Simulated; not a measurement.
Th I, 90 electrons, occupied as [Rn] 5f0.5 6d1.5 7s1 7p1 (fractional occupations, a model configuration). Method: scalar-relativistic Kohn-Sham, PBE, spin-polarised, spherical densities, finite nucleus; open shells are filled with parallel spins first (spin-orbit coupling, left out, can overturn this in heavy ions); Fermi nuclear charge, rms radius 5.7848 fm; computed with a radial shooting solver on a logarithmic mesh with Libxc functionals.

Normalised radial functions P(r) = r R(r), r in bohr:

r            7s up    7p up
0.0005596   0.0146   0.0002
0.0007769   0.0183   0.0004
0.001078    0.0226   0.0007
0.001509    0.0278   0.0011
0.002095    0.0332   0.0019
0.002908    0.0386   0.0032
0.004037    0.0428   0.0053
0.005649    0.0442   0.0088
0.007842    0.0401   0.0141
0.01089     0.0278   0.0218
0.01511     0.0050   0.0316
0.02115    -0.0272   0.0421
0.02936    -0.0572   0.0477
0.04075    -0.0653   0.0398
0.05657    -0.0301   0.0103
0.07917     0.0450  -0.0367
0.1099      0.0938  -0.0657
0.1526      0.0372  -0.0326
0.2118     -0.0937   0.0539
0.2963     -0.1103   0.0892
0.4114      0.0700  -0.0102
0.5711      0.1879  -0.1302
0.7928     -0.0004  -0.0766
1.101      -0.2676   0.1260
1.54       -0.1939   0.2251
2.138       0.2059   0.0605
2.968       0.5384  -0.2460
4.12        0.5506  -0.4644
5.765       0.3139  -0.4448
8.003       0.1023  -0.2657
11.11       0.0177  -0.1019
15.42       0.0013  -0.0215

7s up: eigenvalue -5.494 eV, 6 radial nodes at r = 0.0160, 0.0655, 0.168, 0.370, 0.792, 1.83 bohr, <r> = 4.00 bohr, 90 % of the charge inside 5.77 bohr. 7p up: eigenvalue -2.088 eV, 5 radial nodes at r = 0.0612, 0.174, 0.402, 0.906, 2.29 bohr, <r> = 5.57 bohr, 90 % of the charge inside 8.23 bohr.

Cost: the calculation behind this took 0.26 s on one thread (processor not recorded).
